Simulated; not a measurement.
All-electron atom: Mn in [Ar] 3d4.5 4s2 4p0.5 (fractional occupations, a model configuration).

Calculated with a radial shooting solver on a logarithmic mesh with Libxc functionals: scalar-relativistic Kohn-Sham, SCAN, spin-polarised, spherical densities, finite nucleus; open shells are filled with parallel spins first; meta-GGA in the generalised Kohn-Sham scheme; Fermi nuclear charge, rms radius 3.7057 fm.

Energy parts (eV):
| part | energy |
|---|---|
| total | -31530.514 |
| kinetic | 31879.997 |
| electron-nucleus | -75189.324 |
| Hartree | 13203.942 |
| exchange-correlation | -1425.129 |

Orbitals (lengths in bohr, moments of r in powers of bohr; r(90%) holds 90 % of the orbital's charge):
| orbital | occ. | eigenvalue (eV) | r(90%) | <r^4> | <r> | <r^2> |
|---|---|---|---|---|---|---|
| 1s up | 1 | -6455.864 | 0.109 | 0.00006423 | 0.06092 | 0.004992 |
| 1s down | 1 | -6455.858 | 0.109 | 0.00006422 | 0.06092 | 0.004992 |
| 2s up | 1 | -757.4570 | 0.433 | 0.01486 | 0.2791 | 0.09206 |
| 2s down | 1 | -754.6817 | 0.431 | 0.01468 | 0.2784 | 0.09154 |
| 2p up | 3 | -640.4826 | 0.405 | 0.01158 | 0.2473 | 0.07524 |
| 2p down | 3 | -638.4074 | 0.404 | 0.01139 | 0.2465 | 0.07470 |
| 3s up | 1 | -94.8228 | 1.26 | 1.102 | 0.8466 | 0.8260 |
| 3s down | 1 | -88.4051 | 1.27 | 1.129 | 0.8510 | 0.8350 |
| 3p up | 3 | -62.0278 | 1.38 | 1.564 | 0.8965 | 0.9459 |
| 3p down | 3 | -55.7157 | 1.39 | 1.636 | 0.9038 | 0.9625 |
| 3d up | 4.5 | -11.7796 | 1.95 | 7.287 | 1.132 | 1.672 |
| 4s up | 1 | -6.8959 | 4.30 | 147.4 | 2.836 | 9.315 |
| 4s down | 1 | -5.4737 | 4.76 | 219.2 | 3.147 | 11.43 |
| 4p up | 0.5 | -2.3345 | 6.11 | 610.2 | 3.944 | 18.33 |

The highest occupied level is 4p up at -2.334 eV. Spin moment in Bohr magnetons: 5. The electron density at the nucleus is 1.325e+04 e/bohr^3 (large components only). Summed over all electrons, <r^2> = 45.46 bohr^2, which gives a Langevin (diamagnetic) susceptibility term of -36 x 10^-6 cm^3/mol.

Empty levels of this run are not shown, since the potential may be unsettled where no density lies.

The run behind this took 1.9 s on one thread (processor not recorded).
